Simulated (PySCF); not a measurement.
**Dipole moment and polarisability of `CCC#CB(Cl)Cl`**

Compound: C₄H₅BCl₂.
Geometry (GFN2-xTB, Å), atoms numbered from 1 in this order:
```
atom  x, y, z in Å
C1    -1.853    0.813    0.461
C2    -1.211   -0.467   -0.078
C3     0.225   -0.436    0.050
C4     1.427   -0.388    0.173
B5     2.919   -0.342    0.321
Cl6    3.698    1.084    0.902
Cl7    3.881   -1.716   -0.087
H8    -2.934    0.762    0.357
H9    -1.490    1.679   -0.085
H10   -1.610    0.943    1.513
H11   -1.589   -1.336    0.468
H12   -1.462   -0.597   -1.135
```

Level: B3LYP/def2-SVPD (PySCF), static field, nuclei fixed, core orbitals frozen in the response. The polarisability tensor in these axes (au):

```
x   130.58  -3.74   4.07
y    -3.74  84.28   7.67
z     4.07   7.67  66.02
```

Q: Give the principal values, the mean and the anisotropy Δα = √{½[(α1 − α2)² + (α2 − α3)² + (α1 − α3)²]}.

A: Principal values 62.84, 86.98 and 131.06 au; mean 93.63 au = 13.87 Å³ = 15.44 × 10⁻⁴⁰ C²·m²/J; Δα = 59.92 au (64 % of the mean).

Q: What is the dipole moment, and where does it point?

A: (-3.10, 0.03, -0.24) D, 3.11 D in size, pointing from the negative to the positive side. Measured along this direction, the outermost atoms are Cl7 at the negative end and H8 at the positive end.

Q: What molar refraction does this α imply?

A: Lorentz–Lorenz: R = (4π/3)N_A α = 2.5225 cm³/(mol·Å³) × 13.87 Å³ = 35.0 cm³/mol, in the limit of long wavelengths.

Q: Orientational against electronic polarisability at 400 K (dilute gas, rigid molecules)?

A: In Gaussian units μ²/3kT = 58.53 Å³ against 13.87 Å³, a ratio of 4.22; the Debye molar polarisation (4π/3)N_A(α + μ²/3kT) is 182.6 cm³/mol, leaving out the vibrational part.

Q: Along which axes do the principal values lie, and how far do the nuclei extend along each?

A: Largest value along (1.00, -0.07, 0.05), where the nuclei span 6.94 Å; middle along (0.05, 0.93, 0.35), 2.96 Å; least along (-0.08, -0.35, 0.93), 1.95 Å. The response follows the extents in order.

Q: Rayleigh depolarisation ratio (linearly polarised light, static tensor)?

A: ρ = 3Δα²/(45ᾱ² + 4Δα²) = 10770.1/(394480 + 14360.1) = 0.0263.

Q: Find the Langevin capture rate constant for NH4+ (18.034 u) meeting this molecule (133.986 u), k = 2.342 × 10⁻⁹ cm³/s × √(α in Å³ / reduced mass in u).

A: The reduced mass is 15.89 u, so k = 2.19 × 10⁻⁹ cm³/s. The formula leaves out the permanent dipole, which adds to the capture rate.

Isolated species at its GFN2-xTB geometry, gas phase.

The TDDFT B3LYP/def2-SVPD run behind this (12 atoms in its input) took 83 s of wall time on one thread of Intel Xeon at 2.5 GHz, with a peak memory of 0.73 GiB. The host was shared with other jobs, which can slow a run.
